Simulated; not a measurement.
A made-up structure of C3H5B, closed shell:

```json
{"atom": "B1", "x (Å)": "-1.8521", "y (Å)": "-0.6483", "z (Å)": "0.7701"}
{"atom": "C2", "x (Å)": "-0.9870", "y (Å)": "0.4354", "z (Å)": "0.0838"}
{"atom": "C3", "x (Å)": "0.5504", "y (Å)": "0.6174", "z (Å)": "-0.4067"}
{"atom": "C4", "x (Å)": "1.6508", "y (Å)": "-0.3860", "z (Å)": "-0.2832"}
{"atom": "H5", "x (Å)": "-2.6878", "y (Å)": "-1.4859", "z (Å)": "1.3456"}
{"atom": "H6", "x (Å)": "-1.7309", "y (Å)": "1.3965", "z (Å)": "-0.1177"}
{"atom": "H7", "x (Å)": "0.8135", "y (Å)": "1.6866", "z (Å)": "-0.9251"}
{"atom": "H8", "x (Å)": "2.7665", "y (Å)": "-0.1377", "z (Å)": "-0.6878"}
{"atom": "H9", "x (Å)": "1.4765", "y (Å)": "-1.4781", "z (Å)": "0.2209"}
```

It is relaxed with PBE-D4/def2-SVP and then PBE0-D4/def2-TZVP. Atoms count as bonded within 1.22 times the sum of their covalent radii (H–H: 0.88 Å). The end point is not checked to be a true minimum.

(1) Does its bonding change? (A judgement: the text doesn't fix the answer.)

Answers

(1) Computed: No: no bond forms or breaks.

Where it ends: The first stage lowers the energy by 2.12 eV in 7 steps. It ends as C₃H₅B ([BH][CH][CH][CH2]):
```tsv
atom	x (Å)	y (Å)	z (Å)
B1	-1.6537	-0.5788	0.6877
C2	-0.8812	0.3885	0.0748
C3	0.4914	0.5513	-0.3631
C4	1.4739	-0.3446	-0.2529
H5	-2.4000	-1.3265	1.2016
H6	-1.5454	1.2466	-0.1052
H7	0.7263	1.5060	-0.8258
H8	2.4701	-0.1227	-0.6141
H9	1.3185	-1.3198	0.1970
```

Labels in which every atom is bracketed show which atoms are joined, not bond orders.

For scale, one of the runs: PBE0-D4/def2-TZVP relaxation, 154 basis functions, launched by `dft run in.yaml --threads 2 --pin off --events-out ev --progress --plain --max-ram 4352MiB`. Hardware: 2 CPU threads of an Intel Xeon Platinum 8259CL, shared host. Wall time about 21 s.
